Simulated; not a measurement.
# Nudged elastic band run: C3H10BNO

The input (input.yaml):

```yaml
crystal:
  periodic: [false, false, false]
  atoms:
    - { symbol: C, position_ang: [-1.763848, -0.862837, 0.825241] }
    - { symbol: "N", position_ang: [-0.783122, 0.132175, 0.330384] }
    - { symbol: B, position_ang: [0.495882, -0.150205, -0.205404] }
    - { symbol: C, position_ang: [1.030465, -1.64031, -0.341615] }
    - { symbol: O, position_ang: [1.369689, 0.833803, -0.646891] }
    - { symbol: C, position_ang: [0.905588, 2.217493, -0.532722] }
    - { symbol: H, position_ang: [-2.713832, -0.810767, 0.258616] }
    - { symbol: H, position_ang: [-1.340119, -1.87061, 0.705538] }
    - { symbol: H, position_ang: [-1.995879, -0.703617, 1.896304] }
    - { symbol: H, position_ang: [-1.137039, 1.105287, 0.420359] }
    - { symbol: H, position_ang: [2.038387, -1.655743, -0.774576] }
    - { symbol: H, position_ang: [0.384516, -2.251123, -0.988026] }
    - { symbol: H, position_ang: [1.081493, -2.149537, 0.63111] }
    - { symbol: H, position_ang: [-0.003743, 2.409049, -1.140179] }
    - { symbol: H, position_ang: [0.691383, 2.506603, 0.517532] }
    - { symbol: H, position_ang: [1.717278, 2.86764, -0.911272] }
basis:
  gaussian: { orbitals: STO-3G }
hamiltonian:
  xc: r2scan
neb:
  order_check: false
  images: 7
  f_tol: 0.5
  max_iterations: 43
  final_atoms:
    - { symbol: C, position_ang: [-1.81710989, -0.87094868, 0.6893594] }
    - { symbol: "N", position_ang: [-0.80500219, 0.12789754, 0.27147041] }
    - { symbol: B, position_ang: [0.51173163, -0.14830481, -0.16697377] }
    - { symbol: C, position_ang: [1.06046054, -1.63616607, -0.26622625] }
    - { symbol: O, position_ang: [1.41052344, 0.84088757, -0.54124151] }
    - { symbol: C, position_ang: [0.93318589, 2.22224887, -0.46053369] }
    - { symbol: H, position_ang: [-2.731531, -0.80209224, 0.06873702] }
    - { symbol: H, position_ang: [-1.39175254, -1.87864172, 0.57476375] }
    - { symbol: H, position_ang: [-2.111457, -0.73176276, 1.74802808] }
    - { symbol: H, position_ang: [-1.16621121, 1.09984272, 0.34289423] }
    - { symbol: H, position_ang: [2.09649623, -1.64731565, -0.62692061] }
    - { symbol: H, position_ang: [0.46421564, -2.2491565, -0.95682441] }
    - { symbol: H, position_ang: [1.0446987, -2.1455781, 0.70763023] }
    - { symbol: H, position_ang: [0.65391684, 2.51309931, 0.57402144] }
    - { symbol: H, position_ang: [1.76337709, 2.87556243, -0.79093614] }
    - { symbol: H, position_ang: [0.06155684, 2.40772909, -1.12284917] }
  initial_path:
    images:
      - { positions_ang: [[-1.763848, -0.862837, 0.825241], [-0.783122, 0.132175, 0.330384], [0.495882, -0.150205, -0.205404], [1.030465, -1.64031, -0.341615], [1.369689, 0.833803, -0.646891], [0.905588, 2.217493, -0.532722], [-2.713832, -0.810767, 0.258616], [-1.340119, -1.87061, 0.705538], [-1.995879, -0.703617, 1.896304], [-1.137039, 1.105287, 0.420359], [2.038387, -1.655743, -0.774576], [0.384516, -2.251123, -0.988026], [1.081493, -2.149537, 0.63111], [-0.003743, 2.409049, -1.140179], [0.691383, 2.506603, 0.517532], [1.717278, 2.86764, -0.911272]] }
      - { positions_ang: [[-1.76291537, -0.81439354, 0.78377672], [-0.72945585, 0.01008211, 0.58927207], [0.51411693, -0.15895163, -0.06194762], [1.08022902, -1.58821051, -0.36057076], [1.35505757, 0.89959991, -0.41588983], [0.85797514, 2.13492844, -0.58130322], [-2.53694913, -0.56228704, 0.17270839], [-1.43356631, -1.80015436, 0.56006253], [-2.15874965, -0.69227289, 1.77515089], [-1.02403805, 0.96862704, 0.78781808], [2.03997301, -1.52941125, -0.82534136], [0.38793838, -2.13942088, -1.01705483], [1.15519895, -2.16796099, 0.54153419], [-0.03482216, 2.14544078, -1.15338066], [0.60581845, 2.59229309, 0.31024776], [1.66128808, 2.67939271, -1.06068336]] }
      - { positions_ang: [[-1.76198274, -0.76595007, 0.74231244], [-0.6757897, -0.11201077, 0.84816015], [0.53235186, -0.16769826, 0.08150876], [1.12999303, -1.53611102, -0.37952651], [1.34042614, 0.96539682, -0.18488866], [0.81036229, 2.05236388, -0.62988444], [-2.36006627, -0.31380709, 0.08680077], [-1.52701363, -1.72969871, 0.41458707], [-2.3216203, -0.68092878, 1.65399777], [-0.91103711, 0.83196708, 1.15527716], [2.04155901, -1.4030795, -0.87610671], [0.39136077, -2.02771875, -1.04608365], [1.22890489, -2.18638498, 0.45195838], [-0.06590131, 1.88183256, -1.16658233], [0.5202539, 2.67798318, 0.10296351], [1.60529816, 2.49114542, -1.21009472]] }
      - { positions_ang: [[-1.7610501, -0.71750661, 0.70084816], [-0.62212355, -0.23410366, 1.10704822], [0.55058679, -0.17644489, 0.22496514], [1.17975705, -1.48401153, -0.39848227], [1.32579471, 1.03119372, 0.04611252], [0.76274943, 1.96979932, -0.67846566], [-2.1831834, -0.06532713, 0.00089316], [-1.62046094, -1.65924307, 0.2691116], [-2.48449095, -0.66958467, 1.53284466], [-0.79803616, 0.69530711, 1.52273624], [2.04314502, -1.27674775, -0.92687207], [0.39478315, -1.91601663, -1.07511248], [1.30261084, -2.20480897, 0.36238257], [-0.09698047, 1.61822434, -1.17978399], [0.43468934, 2.76367327, -0.10432073], [1.54930824, 2.30289813, -1.35950609]] }
      - { positions_ang: [[-1.76011747, -0.66906315, 0.65938388], [-0.5684574, -0.35619654, 1.3659363], [0.56882172, -0.18519152, 0.36842152], [1.22952107, -1.43191203, -0.41743802], [1.31116329, 1.09699063, 0.27711369], [0.71513658, 1.88723475, -0.72704688], [-2.00630054, 0.18315283, -0.08501445], [-1.71390825, -1.58878742, 0.12363613], [-2.64736161, -0.65824056, 1.41169155], [-0.68503522, 0.55864715, 1.89019532], [2.04473103, -1.150416, -0.97763743], [0.39820554, -1.8043145, -1.1041413], [1.37631678, -2.22323296, 0.27280676], [-0.12805963, 1.35461612, -1.19298565], [0.34912479, 2.84936336, -0.31160497], [1.49331832, 2.11465085, -1.50891745]] }
      - { positions_ang: [[-1.77436558, -0.71953453, 0.66687776], [-0.6275936, -0.23517302, 1.09231983], [0.5545492, -0.17596984, 0.2345727], [1.18725594, -1.48297554, -0.37963508], [1.33600332, 1.03296487, 0.07252489], [0.76964891, 1.97098828, -0.66041858], [-2.18760815, -0.06315844, -0.04657658], [-1.63336932, -1.661251, 0.23641804], [-2.51338546, -0.67662111, 1.49577568], [-0.80532922, 0.69394604, 1.50337005], [2.05767233, -1.27464091, -0.88995822], [0.41470806, -1.915525, -1.06731208], [1.29341226, -2.20381924, 0.38151263], [0.06743449, 1.64423692, -0.75123388], [0.70268787, 2.85591313, -0.43143777], [1.13537795, 2.18792041, -1.41240038]] }
      - { positions_ang: [[-1.78861368, -0.77000591, 0.67437164], [-0.6867298, -0.1141495, 0.81870335], [0.54027667, -0.16674816, 0.10072388], [1.1449908, -1.53403905, -0.34183214], [1.36084336, 0.9689391, -0.13206391], [0.82416124, 2.05474181, -0.59379028], [-2.36891577, -0.30946971, -0.00813871], [-1.55283039, -1.73371457, 0.34919994], [-2.37940931, -0.69500166, 1.57985981], [-0.92562321, 0.82924494, 1.11654478], [2.07061363, -1.39886583, -0.80227902], [0.43121059, -2.0267355, -1.03048286], [1.21050774, -2.18440553, 0.4902185], [0.26292861, 1.93385771, -0.30948211], [1.05625094, 2.86246289, -0.55127056], [0.77743758, 2.26118997, -1.31588331]] }
      - { positions_ang: [[-1.80286179, -0.8204773, 0.68186552], [-0.745866, 0.00687402, 0.54508688], [0.52600415, -0.15752649, -0.03312495], [1.10272567, -1.58510256, -0.3040292], [1.3856834, 0.90491333, -0.33665271], [0.87867356, 2.13849534, -0.52716199], [-2.55022338, -0.55578097, 0.03029915], [-1.47229147, -1.80617815, 0.46198185], [-2.24543315, -0.71338221, 1.66394395], [-1.04591721, 0.96454383, 0.7297195], [2.08355493, -1.52309074, -0.71459981], [0.44771311, -2.137946, -0.99365364], [1.12760322, -2.16499181, 0.59892436], [0.45842272, 2.22347851, 0.13226966], [1.40981401, 2.86901266, -0.67110335], [0.41949721, 2.33445953, -1.21936624]] }
      - { positions_ang: [[-1.81710989, -0.87094868, 0.6893594], [-0.80500219, 0.12789754, 0.27147041], [0.51173163, -0.14830481, -0.16697377], [1.06046054, -1.63616607, -0.26622625], [1.41052344, 0.84088757, -0.54124151], [0.93318589, 2.22224887, -0.46053369], [-2.731531, -0.80209224, 0.06873702], [-1.39175254, -1.87864172, 0.57476375], [-2.111457, -0.73176276, 1.74802808], [-1.16621121, 1.09984272, 0.34289423], [2.09649623, -1.64731565, -0.62692061], [0.46421564, -2.2491565, -0.95682441], [1.0446987, -2.1455781, 0.70763023], [0.65391684, 2.51309931, 0.57402144], [1.76337709, 2.87556243, -0.79093614], [0.06155684, 2.40772909, -1.12284917]] }
```

Command:

```bash
$ dft run input.yaml --threads 1 --pin off --max-ram 2048MiB --backend cpu --events-out ev --progress --plain --runs-dir out
```

Output, in part (warnings, iteration lines, the closing report on the highest movable image, with atoms numbered from 0):

```
NEB end point (image 0): max|allowed force component| = 1.163e-2 eV/Å (the criterion of neb.relax_end_points is 1.000e-1)
NEB end point (image 8): max|allowed force component| = 8.873e-3 eV/Å (the criterion of neb.relax_end_points is 1.000e-1)
NEB iter   1: max|band force component| = 6.975e1 eV/Å  barrier→ = 23.8742 eV  barrier← = 23.8742 eV  Δτ_max = 0.2000 Å  (199 SCF iters)
NEB iter   2: max|band force component| = 1.962e1 eV/Å  barrier→ = 7.3897 eV  barrier← = 7.3897 eV  Δτ_max = 0.2000 Å  (195 SCF iters)
NEB iter   3: max|band force component| = 7.925e0 eV/Å  barrier→ = 2.6992 eV  barrier← = 2.6992 eV  Δτ_max = 0.2000 Å  (178 SCF iters)
NEB iter   4: max|band force component| = 3.855e0 eV/Å  barrier→ = 0.9914 eV  barrier← = 0.9914 eV  Δτ_max = 0.1997 Å  (177 SCF iters)
NEB iter   5: max|band force component| = 1.747e0 eV/Å  barrier→ = 0.7153 eV  barrier← = 0.7153 eV  Δτ_max = 0.1965 Å  (182 SCF iters)
NEB iter   6: max|band force component| = 8.149e-1 eV/Å  barrier→ = 0.4950 eV  barrier← = 0.4950 eV  Δτ_max = 0.2000 Å  (179 SCF iters)
NEB iter   7: max|band force component| = 7.181e-1 eV/Å  barrier→ = 0.3151 eV  barrier← = 0.3151 eV  Δτ_max = 0.2000 Å  (182 SCF iters)
NEB iter   8: max|band force component| = 8.775e-1 eV/Å  barrier→ = 0.2354 eV  barrier← = 0.2354 eV  Δτ_max = 0.1999 Å  (175 SCF iters)
NEB iter   9: max|band force component| = 5.228e-1 eV/Å  barrier→ = 0.1632 eV  barrier← = 0.1632 eV  Δτ_max = 0.2000 Å  (169 SCF iters)
NEB iter  10: max|band force component| = 3.558e-1 eV/Å  barrier→ = 0.1142 eV  barrier← = 0.1142 eV  CI = image 4  Δτ_max = 0.0000 Å  (338 SCF iters)
Total energy: -7391.60780490 eV, -271.6365766182 hartree
Atom 0 at    -1.819741    -0.964102     0.673914 Å, force     0.031584     0.034591    -0.040448 eV/Å
Atom 1 at    -0.826342     0.097873     0.378449 Å, force     0.307097    -0.229283     0.012039 eV/Å
Atom 2 at     0.476669    -0.120574    -0.145695 Å, force    -0.195424     0.018602     0.040499 eV/Å
Atom 3 at     1.069521    -1.586630    -0.302937 Å, force    -0.007580    -0.049364     0.007092 eV/Å
Atom 4 at     1.338015     0.875879    -0.562579 Å, force     0.064368     0.114320     0.086534 eV/Å
Atom 5 at     0.925962     2.276445    -0.473068 Å, force     0.087552    -0.044685    -0.038878 eV/Å
Atom 6 at    -2.661526    -0.954551    -0.047829 Å, force    -0.002563     0.066110     0.008288 eV/Å
Atom 7 at    -1.328299    -1.946496     0.600882 Å, force     0.011504     0.040478     0.044523 eV/Å
Atom 8 at    -2.242247    -0.849273     1.688395 Å, force     0.017377    -0.007182     0.055971 eV/Å
Atom 9 at    -1.156757     1.043698     0.647649 Å, force    -0.186380     0.036352    -0.118344 eV/Å
Atom 10 at     2.135061    -1.548597    -0.563618 Å, force    -0.028947     0.002575    -0.021908 eV/Å
Atom 11 at     0.560296    -2.163512    -1.086336 Å, force    -0.026669    -0.026722    -0.035009 eV/Å
Atom 12 at     0.977528    -2.161167     0.629262 Å, force     0.007721    -0.019606    -0.012089 eV/Å
Atom 13 at    -0.123854     2.434284    -0.163003 Å, force    -0.017585     0.040210     0.001115 eV/Å
Atom 14 at     1.591511     2.803777     0.241624 Å, force    -0.063123     0.001301     0.017071 eV/Å
Atom 15 at     1.061303     2.740246    -1.470712 Å, force     0.001069     0.022303    -0.006457 eV/Å
Dipole moment:    -0.358282     0.277096     0.152896 e Å
```

It converged. The threshold of 0.5 eV/Å is loose, so the images may lie well off the minimum-energy path. The order of the stationary point at the top wasn't checked. Limits of this set-up: minimal basis.

Final band (atoms are numbered from 1 in the order of the input):

```
image  path coordinate (Å)  energy (kJ/mol)  dihedral B3–O5–C6–H14 (°)
    0                 0.00              0.0                        -62
    1                 0.47              1.0                        -50
    2                 0.94              3.7                        -36
    3                 1.42              7.0                        -21
    4                 1.89             11.0                         -6
    5                 2.38              9.6                          2
    6                 2.95              5.9                         25
    7                 3.51              1.7                         44
    8                 4.08              0.0                         61
```

Time of the run: 4.4 min on 1 thread of Intel(R) Xeon(R) Platinum 8488C (Sapphire Rapids) (shared host), peak memory 0.16 GiB.
